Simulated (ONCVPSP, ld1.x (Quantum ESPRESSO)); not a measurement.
Hardness and transferability of assorted potentials

Generated with ld1.x 7.5 (TM, RRKJ, ultrasoft, PAW), atompaw 4.2 or ONCVPSP 4.0.1. The cutoff is in Ry: for ld1.x and atompaw files where the sum of valence levels is converged to 10 mRy in a Bessel basis, for ONCV files where the hardest occupied wave has 1 mHa per electron of residual kinetic energy. The error is the largest all-electron minus pseudo excitation energy over each file’s own test configurations (ionisations up to +4, promotions, holes and added fractions of an electron), all of which were solved. The labels leave out finer settings (local radius, basis sizes, second energies), which also bear on the numbers. Spin-polarised tests are not counted. The rows are a selection from randomly drawn settings: files with unsolved tests, undetermined cutoffs or missed reference levels are left out.

A true bound ghost makes a file unfit for plane-wave use even where its test errors are small: the radial tests pick states by their node count and pass the ghost by.

```tsv
element	potential	cutoff (Ry)	largest error (meV)	bound ghosts
V	ONCV, LDA (Perdew-Wang 92), scalar-relativistic, rc 2.65/2.60/1.45 (spd), local smoothed, core correction yes, reference 3d3 4s1.75 4p0.25, qcut 2.8/3.1/13.1, projectors 2/1/2	102	-237	none
Zn	ONCV, LDA (Perdew-Wang 92), scalar-relativistic, rc 0.90/0.75/0.95/0.85 (spdf), local smoothed, core correction yes, reference 3s2 3p6 3d10 4s2, qcut 14.3/10.1/16.8/12.7, projectors 3/2/2/2	213	-7.0	none
Sr	ONCV, LDA (Perdew-Wang 92), scalar-relativistic, rc 2.05/1.50/1.90/1.95 (spdf), local smoothed, core correction yes, reference 4s2 4p6 5s2, qcut 5.6/5/5.4/5.7, projectors 2/2/2/2	64	-115	none
Cd	ONCV, PBE, scalar-relativistic, rc 1.65/1.40/1.85 (spd), local smoothed, core correction no, reference 4s2 4p6 4d10 5s0.5, qcut 7.8/10.3/9.3, projectors 2/2/1	80	+11	none
I	ultrasoft, PBE, fully relativistic, rc 1.80/1.95/1.15 (spd), local smoothed, core correction yes, reference 4d10 5s2 5p3	120	-482	s, p3/2, p1/2
Bi	ONCV, PBE, scalar-relativistic, rc 1.25/1.40/1.90 (spd), local smoothed, core correction yes, reference 5s2 5p6 5d10 6s2 6p3, qcut 9.6/7.9/6.8, projectors 2/2/2	75	-26	none
Np	ONCV, PBE, scalar-relativistic, rc 2.45/1.80/2.95/1.55 (spdf), local smoothed, core correction no, reference 5f4 6s2 6p6 6d1 7s0.5, qcut 4.5/4/2.7/11.6, projectors 2/2/2/2	95	+6.5	s
```

Problem. Fill in the row for Co: ONCV, PBE, scalar-relativistic, rc 2.50/2.60/1.45 (spd), local d, core correction yes, reference 3d7 4s2, qcut 2.4/3.4/10.1, projectors 1/2/0.

Solution. cutoff 86 Ry, largest error -1146 meV, bound ghosts: s.

Cost: 8 timed runs behind this needed 2.5 to 6.9 s of wall time each (median 4.1 s), on one thread (processor not recorded).
